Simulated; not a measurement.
Reactions of `B[SiH2]CCl`.

Calculated with an electronic-structure code (gas phase, PBE0-D4/def2-TZVP geometries, no zero-point term in ΔE). CBS: MP2 limit from def2 TZ/QZ plus the TZ coupled-cluster correction, frozen cores. This one scheme is used for every species. Functionals use def2-TZVPP. Elements past krypton have def2 core potentials. For Se, Sn outer-core shells are correlated without core-valence functions, which leaves a few kJ/mol of doubt a bond. Scalar relativity is left out up to krypton. One conformer a species, not always the lowest. Close contacts that the SMILES don't draw, and that count in the energies: Cl···B 2.22 Å in `B[SiH2]CCl`; F···B 1.84 Å in `B[SiH2][SiH2]CF`.

| reaction | PBE-D4 (kJ/mol) | CCSD/CBS(def2) (kJ/mol) | ωB97X-V (kJ/mol) |
| --- | --- | --- | --- |
| `B[SiH2]CCl` + HCl → `ClC[SiH2]Cl` + BH₃ | -88 | -125 | -117 |
| `B[SiH2]CCl` + `OBF` → `B[SiH2]OBF` + `CCl` | -65 | -102 | -94 |
| `B[SiH2]CCl` + H₂O → `B[SiH2]O` + `CCl` | -67 | -96 | -93 |
| `B[SiH2]CCl` + `COC[SeH]` → `ClC[SiH2][SeH]` + `BCOC` | -103 | -135 | -125 |
| `B[SiH2]CCl` + `BO[SiH](C)F` → `BO[SiH2]B` + `C[SiH](F)CCl` | 33 | 14 | 18 |
| `B[SiH2]CCl` + `C=C(Cl)CC` → `BC(=C)CC` + `ClC[SiH2]Cl` | -162 | -199 | -186 |
| `B[SiH2]CCl` + `CB(Cl)[SeH]` → `BB(C)Cl` + `ClC[SiH2][SeH]` | 13 | -10 | -5 |
| `B[SiH2]CCl` + `[SiH3]S` → `B[SiH2]CS[SiH3]` + HCl | 0 | -18 | -11 |
| `B[SiH2]CCl` + `FC[SiH2][SnH2][F]` → `B[SiH2][SiH2]CF` + `[F][SnH2][CH2]Cl` | 17 | 14 | 12 |
| `B[SiH2]CCl` + `CC(=N)C=O` → `B[SiH2]C=O` + `CC(=N)CCl` | 37 | 22 | 29 |

Task: Give the CCSD(T)/CBS values in the same order. (Best estimate.)

Result: Computed: -117, -92, -86, -125, 21, -191, -1, -14, 12, 29 kJ/mol.

Largest T1 diagnostic: 0.016, for `B[SiH2]C=O`.

Wall times of runs on species here (2 to 14 atoms): PBE-D4/def2-TZVPP single point (27 runs), 0.25 to 5.5 s each; PBE0-D4/def2-TZVP vibrational analysis (19 runs), 0.8 s to 4 min each. They ran on 2 to 4 threads of various AMD EPYC, Arm Neoverse and Intel Xeon processors (where recorded). Some hosts were shared, and the program was a development build.
